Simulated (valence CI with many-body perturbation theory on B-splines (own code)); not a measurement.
Cn XL: E2, M1 decay

Level of theory: configuration interaction combined with many-body perturbation theory (CI+MBPT): five valence electrons over a frozen Dirac-Fock core [Xe] 4f14, a basis of 7 s, 7 p, 8 d, 6 f, 4 g, 1 h functions for each j, with the one-electron correlation potential Σ1, the two-electron term Σ2, the three-electron term Σ3, Breit, model QED; selected CI, second order for the rest, scaled by the run's own slope (own B-spline code, finite nucleus).

The last digits are not significant, and no measured levels were compared; by estimate large intervals hold to a few tenths of a per cent, small ones and those within an open d or f shell to about a per cent. Excitations out of the core, of the other parity, are not computed and may begin above about 131 eV (a cautious bound); beyond it only levels of the ground parity were kept, without lifetimes. The start configuration was taken from a lighter ion of the sequence.

Lines 51 to 100 of 120 in falling wavelength, among levels below 1056600 cm⁻¹, chosen from the decays that carry over 1 % of a level's rate. Wavelengths and rates use the calculated energies. Electric multipoles are in the length gauge, E1 and E2 with the static RPA response of the core. S is in atomic units (e²a₀⁴ for E2 and M2, e²a₀⁶ for E3), for M1 in squared Bohr magnetons. Weak lines are less certain than strong ones. Lines between different terms over intervals too small for the method are left out, as are lines whose strength nearly cancels. The highest levels of a list are the least certain.

Levels are named by their leading jj configuration (3d3/2^4 stands for four electrons in 3d with j = 3/2), which in mixed levels can hold well under half, so a name can repeat and another be missing. Letters in brackets count levels of one name in rising energy.

```csv
λ vac (Å),Upper,Lower,Type,A (s⁻¹),S (a.u.)
316.3,(5d3/2^3 5d5/2^2) J=3/2 [a],(5d3/2^4 5d5/2) J=5/2,M1,6.21e+05,2.92e+00
315.6,(5d3/2^2 5d5/2^3) J=13/2,(5d3/2^3 5d5/2^2) J=11/2,M1,9.79e+04,1.60e+00
312.2,(5d3/2 5d5/2^4) J=9/2,(5d3/2^2 5d5/2^3) J=9/2 [b],M1,3.85e+05,4.34e+00
311.5,(5d3/2 5d5/2^4) J=3/2 [a],(5d3/2^2 5d5/2^3) J=5/2 [b],M1,1.70e+05,7.64e-01
311.4,(5d3/2^2 5d5/2^3) J=7/2 [b],(5d3/2^3 5d5/2^2) J=5/2 [b],M1,1.24e+04,1.11e-01
310.4,(5d3/2^2 5d5/2^3) J=3/2 [a],(5d3/2^3 5d5/2^2) J=3/2 [a],M1,5.73e+05,2.54e+00
309.9,(5d3/2 5d5/2^4) J=3/2 [a],(5d3/2^2 5d5/2^3) J=3/2 [a],M1,6.30e+05,2.78e+00
309.2,(5d3/2 5d5/2^4) J=5/2 [b],(5d3/2^2 5d5/2^3) J=3/2 [b],M1,2.05e+05,1.35e+00
308.9,(5d3/2 5d5/2^4) J=5/2 [b],(5d3/2^2 5d5/2^3) J=5/2 [c],M1,4.12e+04,2.70e-01
308.8,(5d3/2^2 5d5/2^3) J=5/2 [b],(5d3/2^3 5d5/2^2) J=3/2 [a],M1,9.66e+04,6.32e-01
308.6,(5d3/2^2 5d5/2^3) J=5/2 [c],(5d3/2^3 5d5/2^2) J=5/2 [b],M1,2.42e+04,1.58e-01
308.3,(5d3/2^2 5d5/2^3) J=3/2 [b],(5d3/2^3 5d5/2^2) J=5/2 [b],M1,1.86e+05,8.10e-01
306.9,(5d3/2^2 5d5/2^3) J=9/2 [b],(5d3/2^3 5d5/2^2) J=9/2,M1,4.27e+05,4.57e+00
306.2,(5d3/2 5d5/2^4) J=5/2 [b],(5d3/2^2 5d5/2^3) J=7/2 [b],M1,1.61e+04,1.03e-01
305.7,(5d3/2 5d5/2^4) J=11/2,(5d3/2^2 5d5/2^3) J=13/2,M1,1.34e+05,1.70e+00
304.8,(5d3/2^2 5d5/2^3) J=5/2 [b],(5d3/2^3 5d5/2^2) J=7/2 [a],M1,2.27e+05,1.43e+00
303.8,(5d3/2 5d5/2^4) J=3/2 [a],(5d3/2^2 5d5/2^3) J=1/2 [a],M1,4.37e+05,1.82e+00
303.6,(5d3/2^2 5d5/2^3) J=1/2 [b],(5d3/2^3 5d5/2^2) J=1/2,M1,2.89e+05,6.00e-01
302.7,(5d3/2^2 5d5/2^3) J=7/2 [b],(5d3/2^3 5d5/2^2) J=9/2,M1,1.33e+05,1.09e+00
301.9,(5d3/2^3 5d5/2^2) J=9/2,(5d3/2^4 5d5/2) J=5/2,E2,1.02e+03,2.29e-02
301.5,(5d3/2 5d5/2^4) J=7/2 [b],(5d3/2^2 5d5/2^3) J=5/2 [c],M1,2.03e+05,1.65e+00
300.6,(5d3/2 5d5/2^4) J=7/2 [a],(5d3/2^2 5d5/2^3) J=9/2 [a],M1,4.00e+05,3.23e+00
300.6,(5d3/2^2 5d5/2^3) J=7/2 [a],(5d3/2^3 5d5/2^2) J=5/2 [a],M1,1.82e+05,1.47e+00
300.1,(5d3/2^2 5d5/2^3) J=7/2 [c],(5d3/2^3 5d5/2^2) J=7/2 [b],M1,1.62e+05,1.30e+00
296.3,(5d3/2^2 5d5/2^3) J=9/2 [b],(5d3/2^3 5d5/2^2) J=11/2,M1,1.37e+05,1.32e+00
294.5,(5d3/2 5d5/2^4) J=5/2 [a],(5d3/2^2 5d5/2^3) J=5/2 [a],M1,1.36e+06,7.75e+00
293.7,(5d3/2^3 5d5/2^2) J=5/2 [b],(5d3/2^4 5d5/2) J=5/2,M1,7.56e+03,4.26e-02
293.7,(5d3/2^3 5d5/2^2) J=5/2 [b],(5d3/2^4 5d5/2) J=5/2,E2,4.11e+03,4.81e-02
293.7,(5d3/2 5d5/2^4) J=11/2,(5d3/2^2 5d5/2^3) J=9/2 [a],M1,1.74e+05,1.96e+00
293.5,(5d3/2^2 5d5/2^3) J=3/2 [c],(5d3/2^3 5d5/2^2) J=3/2 [b],M1,1.06e+05,3.97e-01
293.5,(5d3/2 5d5/2^4) J=7/2 [a],(5d3/2^2 5d5/2^3) J=7/2 [a],M1,3.44e+05,2.58e+00
291.0,(5d3/2^2 5d5/2^3) J=7/2 [c],(5d3/2^3 5d5/2^2) J=5/2 [b],M1,7.03e+04,5.14e-01
291.0,(5d3/2 5d5/2^4) J=11/2,(5d3/2^2 5d5/2^3) J=11/2,M1,5.50e+05,6.03e+00
289.7,(5d3/2^2 5d5/2^3) J=9/2 [b],(5d3/2^3 5d5/2^2) J=7/2 [a],M1,1.15e+05,1.04e+00
287.2,(5d3/2 5d5/2^4) J=5/2 [b],(5d3/2^2 5d5/2^3) J=5/2 [b],M1,2.82e+05,1.49e+00
287.1,(5d3/2^2 5d5/2^3) J=5/2 [c],(5d3/2^3 5d5/2^2) J=3/2 [a],M1,1.18e+05,6.21e-01
286.9,(5d3/2^2 5d5/2^3) J=3/2 [b],(5d3/2^3 5d5/2^2) J=3/2 [a],M1,7.40e+04,2.59e-01
286.0,(5d3/2^2 5d5/2^3) J=7/2 [b],(5d3/2^3 5d5/2^2) J=7/2 [a],M1,8.56e+03,5.94e-02
285.8,(5d3/2 5d5/2^4) J=5/2 [b],(5d3/2^2 5d5/2^3) J=3/2 [a],M1,1.00e+05,5.19e-01
285.0,(5d3/2^3 5d5/2^2) J=7/2 [b],(5d3/2^4 5d5/2) J=5/2,M1,1.04e+04,7.15e-02
284.6,(5d3/2^3 5d5/2^2) J=1/2,(5d3/2^4 5d5/2) J=5/2,E2,2.86e+03,9.53e-03
283.7,(5d3/2^2 5d5/2^3) J=5/2 [c],(5d3/2^3 5d5/2^2) J=7/2 [a],M1,2.56e+05,1.30e+00
283.5,(5d3/2^2 5d5/2^3) J=7/2 [c],(5d3/2^3 5d5/2^2) J=9/2,M1,1.54e+05,1.04e+00
282.4,(5d3/2^2 5d5/2^3) J=5/2 [d],(5d3/2^3 5d5/2^2) J=3/2 [b],M1,1.66e+05,8.33e-01
282.2,(5d3/2 5d5/2^4) J=9/2,(5d3/2^2 5d5/2^3) J=9/2 [a],M1,1.15e+04,9.59e-02
281.9,(5d3/2^2 5d5/2^3) J=9/2 [c],(5d3/2^3 5d5/2^2) J=7/2 [b],M1,1.66e+05,1.38e+00
280.8,(5d3/2^2 5d5/2^3) J=3/2 [a],(5d3/2^3 5d5/2^2) J=5/2 [a],M1,3.07e+05,1.01e+00
279.7,(5d3/2 5d5/2^4) J=9/2,(5d3/2^2 5d5/2^3) J=11/2,M1,1.16e+05,9.43e-01
279.5,(5d3/2^2 5d5/2^3) J=5/2 [b],(5d3/2^3 5d5/2^2) J=5/2 [a],M1,7.96e+03,3.87e-02
275.9,(5d3/2 5d5/2^4) J=9/2,(5d3/2^2 5d5/2^3) J=7/2 [a],M1,1.72e+05,1.34e+00
```

The calculation behind this took 9 min of wall time on one thread of Intel Xeon at 2.3 GHz. The host was shared with other jobs, which can slow a run.
